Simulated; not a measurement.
Results of a calculation; reference values are marked as such.
Ionisation ladder of americium, from Am66+ to Am87+. Each ion is in the ground configuration listed by NIST, and IE = E(next ion) - E(this ion). Code: a radial shooting solver on a logarithmic mesh with Libxc functionals. Model: scalar-relativistic Kohn-Sham, exchange-only LDA, spin-polarised, spherical densities, point nucleus; open shells are filled with parallel spins first (spin-orbit coupling, left out, can overturn this in heavy ions).

species  configuration  E (hartree)  IE, Delta-SCF (eV)  -e(HOMO) (eV)     HOMO  <r> HOMO (bohr)  IE, NIST (eV)    kind  error (eV)
Am66+    [Ar] 3d10 4s1  -26435.0261              5073.2         5037.6    4s up            0.271           5050  theory       +23.2
Am67+        [Ar] 3d10  -26248.5880              8135.5         8053.1       3d            0.128           8040  theory       +95.5
Am68+         [Ar] 3d9  -25949.6151              8312.0         8229.1  3d down            0.128           8210  theory      +102.0
Am69+         [Ar] 3d8  -25644.1562              8489.3         8406.0  3d down            0.127           8390  theory       +99.3
Am70+         [Ar] 3d7  -25332.1792              8667.4         8583.8  3d down            0.126           8590  theory       +77.4
Am71+         [Ar] 3d6  -25013.6585              8845.9         8762.1  3d down            0.126           8770  theory       +75.9
Am72+         [Ar] 3d5  -24688.5783              9075.6         8989.0    3d up            0.125           8950  theory      +125.6
Am73+         [Ar] 3d4  -24355.0555              9260.3         9173.2    3d up            0.124           9380  theory      -119.7
Am74+         [Ar] 3d3  -24014.7445              9445.9         9358.4    3d up            0.123           9560  theory      -114.1
Am75+         [Ar] 3d2  -23667.6141              9632.1         9544.3    3d up            0.123           9770  theory      -137.9
Am76+         [Ar] 3d1  -23313.6398              9818.8         9730.8    3d up            0.122           9960  theory      -141.2
Am77+             [Ar]  -22952.8074             10802.8        10727.8       3p            0.136          10490  theory      +312.8
Am78+     [Ne] 3s2 3p5  -22555.8112             10968.4        10893.8  3p down            0.135          10650  theory      +318.4
Am79+     [Ne] 3s2 3p4  -22152.7289             11131.3        11058.0  3p down            0.135          10830  theory      +301.3
Am80+     [Ne] 3s2 3p3  -21743.6613             11344.1        11266.4    3p up            0.134          11000  theory      +344.1
Am81+     [Ne] 3s2 3p2  -21326.7715             11512.9        11435.4    3p up            0.134          12400  theory      -887.1
Am82+     [Ne] 3s2 3p1  -20903.6817             11678.8        11602.7    3p up            0.133          12600  theory      -921.2
Am83+         [Ne] 3s2  -20474.4929             13056.4        12985.6       3s            0.131          13000  theory       +56.4
Am84+         [Ne] 3s1  -19994.6797             13244.4        13172.4    3s up            0.131          13190  theory       +54.4
Am85+             [Ne]  -19507.9579               28280          28072       2p           0.0504          27110  theory     +1169.7
Am86+     [He] 2s2 2p5  -18468.6991               28727          28521  2p down           0.0502          27550  theory     +1177.1
Am87+     [He] 2s2 2p4  -17412.9963               29165          28964  2p down           0.0500          28040  theory     +1125.5

Reference values: NIST Atomic Spectra Database (exp. = measured, semi-emp. = semi-empirical, theory = theoretical value adopted there). The ionisation energy per charge of the ion left behind rises most, in proportion, at Am85+ ([Ne]), from 155.82 to 328.83 eV. Open shells are spherical and high-spin; term and fine-structure splittings are not resolved. Spin-orbit splitting is averaged out at the scalar-relativistic level.

Time and hardware: 23 timed runs behind this took 0.07 to 0.16 s of wall time each (median 0.14 s), on one thread (processor not recorded).
